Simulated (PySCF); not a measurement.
C₈H₁₄Pt, neutral, multiplicity 1. Atoms are numbered in the order given.

```xyz
23

Pt     0.2564     0.0886     0.0203
C     -1.4145    -1.6562     0.3725
C     -1.3992    -1.3538    -1.0304
C     -1.8623    -0.0163    -1.1868
C     -2.1367     0.5220     0.1033
C     -1.8674    -0.5061     1.0672
H     -1.1310    -2.6056     0.8238
H     -1.1280    -2.0381    -1.8320
H     -1.9668     0.5139    -2.1324
H     -2.5264     1.5157     0.3157
H     -1.9910    -0.4178     2.1454
C      1.0846     1.2371     1.5271
H      1.0524     0.6600     2.4635
H      0.4854     2.1537     1.6352
H      2.1255     1.5096     1.3077
C      1.2632     1.3094    -1.3063
H      0.7167     2.2614    -1.3844
H      1.2853     0.8107    -2.2871
H      2.2924     1.5095    -0.9800
C      1.9865    -1.0403     0.1122
H      2.0267    -1.6900    -0.7749
H      1.9520    -1.6574     1.0228
H      2.8848    -0.4092     0.1390
```

The structure is a stationary point at B3LYP-D3(BJ)/def2-SVP. A frequency run showed that this geometry is not a minimum. The multiplicity is an assumed one; no other spin state was optimised. The isomer is the one that the SMILES or the coordinates give; other isomers of the formula were not compared. The def2 effective core potentials stand for the cores of Pt; spin–orbit coupling is left out.

These are PySCF with B3LYP-D3(BJ)/def2-SVP values and carry that method's errors.

Frequencies are harmonic and unscaled.

| mode | ν (cm⁻¹) | IR (km/mol) | moving atoms (share of kinetic energy) |
|---|---|---|---|
| 1 | 33i | 0.0 | H 98 % |
| 2 | 3i | 0.0 | C 73 %, H 27 % |
| 3 | 90 | 0.0 | H 85 %, C 15 % |
| 4 | 91 | 0.0 | H 88 %, C 12 % |
| 5 | 126 | 2.3 | C 64 %, H 26 %, Pt 10 % |
| 6 | 128 | 2.3 | C 61 %, H 26 %, Pt 13 % |
| 7 | 187 | 0.1 | C 63 %, H 22 %, Pt 15 % |
| 8 | 208 | 28.8 | C 71 %, Pt 21 % |
| 9 | 215 | 0.3 | C 57 %, H 34 %, Pt 9 % |
| 10 | 232 | 0.4 | C 68 %, H 31 % |
| 11 | 251 | 0.1 | C 74 %, H 22 % |
| 12 | 255 | 0.2 | C 63 %, H 29 %, Pt 9 % |
| 13 | 550 | 0.1 | C 77 %, H 17 % |
| 14 | 552 | 1.2 | C 77 %, H 17 % |
| 15 | 561 | 10.6 | C 78 %, H 17 % |
| 16 | 586 | 0.9 | C 82 %, H 18 % |
| 17 | 586 | 4.3 | C 81 %, H 18 % |
| 18 | 784 | 116.3 | H 89 %, C 11 % |
| 19 | 788 | 1.9 | H 81 %, C 19 % |
| 20 | 807 | 5.8 | H 81 %, C 19 % |
| 21 | 825 | 1.7 | C 51 %, H 49 % |
| 22 | 826 | 0.2 | C 53 %, H 46 % |
| 23 | 836 | 0.0 | H 84 %, C 16 % |
| 24 | 850 | 1.3 | H 50 %, C 49 % |
| 25 | 851 | 0.4 | H 55 %, C 45 % |
| 26 | 869 | 7.6 | H 85 %, C 14 % |
| 27 | 872 | 1.9 | H 86 %, C 14 % |
| 28 | 873 | 2.1 | H 86 %, C 14 % |
| 29 | 913 | 0.0 | H 81 %, C 19 % |
| 30 | 914 | 0.1 | H 81 %, C 19 % |
| 31 | 1011 | 13.5 | H 67 %, C 33 % |
| 32 | 1022 | 8.7 | H 69 %, C 31 % |
| 33 | 1061 | 0.1 | H 82 %, C 18 % |
| 34 | 1062 | 0.0 | H 83 %, C 17 % |
| 35 | 1131 | 0.0 | C 88 %, H 12 % |
| 36 | 1239 | 21.4 | H 84 %, C 16 % |
| 37 | 1240 | 20.3 | H 84 %, C 16 % |
| 38 | 1279 | 0.0 | H 77 %, C 23 % |
| 39 | 1279 | 27.5 | H 85 %, C 15 % |
| 40 | 1390 | 0.0 | C 86 %, H 14 % |
| 41 | 1392 | 0.0 | C 86 %, H 14 % |
| 42 | 1430 | 0.0 | H 94 % |
| 43 | 1431 | 0.1 | H 94 % |
| 44 | 1432 | 0.0 | H 94 % |
| 45 | 1445 | 14.1 | H 94 % |
| 46 | 1448 | 3.6 | H 94 % |
| 47 | 1449 | 3.4 | H 94 % |
| 48 | 1459 | 3.6 | C 67 %, H 33 % |
| 49 | 1470 | 5.6 | C 69 %, H 31 % |
| 50 | 3028 | 30.1 | H 98 % |
| 51 | 3028 | 28.3 | H 98 % |
| 52 | 3031 | 28.0 | H 98 % |
| 53 | 3130 | 0.1 | H 90 %, C 10 % |
| 54 | 3132 | 23.3 | H 90 %, C 10 % |
| 55 | 3132 | 22.0 | H 90 %, C 10 % |
| 56 | 3143 | 3.1 | H 90 %, C 10 % |
| 57 | 3143 | 3.0 | H 90 %, C 10 % |
| 58 | 3150 | 52.6 | H 90 %, C 10 % |
| 59 | 3232 | 0.2 | H 92 %, C 8 % |
| 60 | 3233 | 0.1 | H 92 %, C 8 % |
| 61 | 3246 | 1.3 | H 91 %, C 9 % |
| 62 | 3250 | 0.7 | H 91 %, C 9 % |
| 63 | 3258 | 2.0 | H 90 %, C 10 % |
